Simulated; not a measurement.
The numbers below are computed, except where a source is named.
Fr4+, configuration [Xe] 4f14 5d10 6s1 6p3 7s1 (not the ground configuration). Code: a radial shooting solver on a logarithmic mesh with Libxc functionals. Model: Dirac Kohn-Sham, BP86, spin-unpolarised, spherical densities, point nucleus; open shells are shared between the two j in proportion to 2j + 1.

X-ray form factor f0, the Fourier transform of the density (f0(0) = 83):

sin(theta)/lambda (1/angstrom)  f0 (electrons)
0.05                                    82.068
0.1                                     79.600
0.15                                    76.277
0.2                                     72.638
0.25                                    68.942
0.3                                     65.299
0.4                                     58.437
0.5                                     52.403
0.6                                     47.232
0.8                                     39.063
1                                       32.903
1.25                                    26.836
1.5                                     22.139
2                                       16.394

Run time: the calculation behind this took 0.18 s on one thread of AMD EPYC 7R43. The host was shared with other jobs, which can slow a run.
